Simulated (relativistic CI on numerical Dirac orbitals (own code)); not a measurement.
## Forbidden lines of Rf100+

Method of calculation: Dirac-Coulomb-Breit CI, KLI orbitals optimised for each configuration, model QED (radiative potential, 1s self-energy scaled to tabulated hydrogen-like ionisation energies), unscaled Slater integrals (own radial code, finite nucleus).

Configurations in the expansion (outside the closed core 1s2): 2s2, 2s.2p, 2p2, 2p.3s, 2p.3p, 2s.3s, 2s.3p, 2s.3d, 2s.4s, 2s.4p, 2s.4d, 2s.4f, 2s.5s, 2s.5p, 3s2, 2s.5d, 2s.5f, 2s.5g, 3s.3p, 3p2. Levels of other configurations are missing.

| λ vac (nm) | Lower | Upper | Type | A (s⁻¹) | E lower (eV) | E upper (eV) |
| --- | --- | --- | --- | --- | --- | --- |
| 0.03236 | 2s.2p 3P°_0 [2] | 2s.5f 3F°_2 [60] | E2 | 1.97e+13 | 315.1 | 38627.1 |
| 0.03240 | 2s.2p 3P°_1 [3] | 2s.5f 3F°_3 [59] | E2 | 3.25e+13 | 356.1 | 38626.3 |
| 0.03534 | 2s.2p 3P°_1 [3] | 2s.4f 3F°_3 [41] | E2 | 4.49e+13 | 356.1 | 35439.7 |
| 0.03559 | 2s.2p 3P°_1 [3] | 2s.4p 3P°_2 [35] | E2 | 4.97e+12 | 356.1 | 35192.5 |
| 0.04042 | 2s.2p 3P°_2 [5] | 2s.5f 3F°_4 [61] | E2 | 3.95e+13 | 8008.1 | 38679.1 |
| 0.04062 | 2s.2p 1P°_1 [6] | 2s.5f 1F°_3 [63] | E2 | 3.36e+13 | 8157.2 | 38680.5 |
| 0.04331 | 2s2 1S_0 [1] | 2s.3d 1D_2 [26] | E2 | 1.54e+14 | 0.0 | 28629.5 |
| 0.04471 | 2s.2p 3P°_0 [2] | 2s.3p 3P°_2 [19] | E2 | 6.02e+12 | 315.1 | 28046.3 |
| 0.04478 | 2s.2p 3P°_1 [3] | 2s.3p 3P°_2 [19] | E2 | 9.18e+12 | 356.1 | 28046.3 |
| 0.04503 | 2s.2p 3P°_2 [5] | 2s.4f 3F°_4 [43] | E2 | 5.82e+13 | 8008.1 | 35542.2 |
| 0.04527 | 2s.2p 1P°_1 [6] | 2s.4f 1F°_3 [44] | E2 | 4.93e+13 | 8157.2 | 35544.6 |
| 0.06187 | 2s.2p 3P°_2 [5] | 2s.3p 3P°_2 [19] | E2 | 8.94e+12 | 8008.1 | 28046.3 |
| 0.06234 | 2s.2p 1P°_1 [6] | 2s.3p 3P°_2 [19] | E2 | 3.68e+12 | 8157.2 | 28046.3 |
| 0.06983 | 2s.2p 3P°_2 [5] | 2s.3p 3P°_0 [14] | E2 | 2.23e+13 | 8008.1 | 25762.1 |
| 0.07043 | 2s.2p 1P°_1 [6] | 2s.3p 3P°_0 [14] | M1 | 2.51e+12 | 8157.2 | 25762.1 |
| 0.11713 | 2s.3d 3D_2 [22] | 2s.5g 3G_4 [62] | E2 | 1.08e+13 | 28095.0 | 38679.8 |
| 0.12268 | 2s.3d 3D_3 [25] | 2s.5g 3G_5 [65] | E2 | 1.17e+13 | 28604.6 | 38710.9 |
| 0.12298 | 2s.3d 1D_2 [26] | 2s.5g 1G_4 [66] | E2 | 1.07e+13 | 28629.5 | 38711.4 |
| 0.16203 | 2s.2p 3P°_1 [3] | 2s.2p 3P°_2 [5] | E2 | 4.64e+10 | 356.1 | 8008.1 |
| 0.16203 | 2s.2p 3P°_1 [3] | 2s.2p 3P°_2 [5] | M1 | 1.81e+12 | 356.1 | 8008.1 |

Terms are leading LS components. Brackets give the number of a level in order of energy, since labels repeat. The list gives strong lines, with weight on those to low levels, among the lowest 66 of 76 levels, so that lines to higher ones, which can be the strongest, are missing. Levels whose partners in the same complex of configurations lie outside the list can be far off, and so can their lines. Rates are taken at the computed energies, electric ones in the length gauge.

At this charge energies of transitions that change n are usually good to better than 1 %, and those within a shell (Δn = 0) to a few per cent.

LS names give the leading component of a level, which can be under half, so a name can repeat, a term be missing and a line seem to break the LS rules.

The run behind this took 1.2 s of wall time on one thread (processor not recorded).
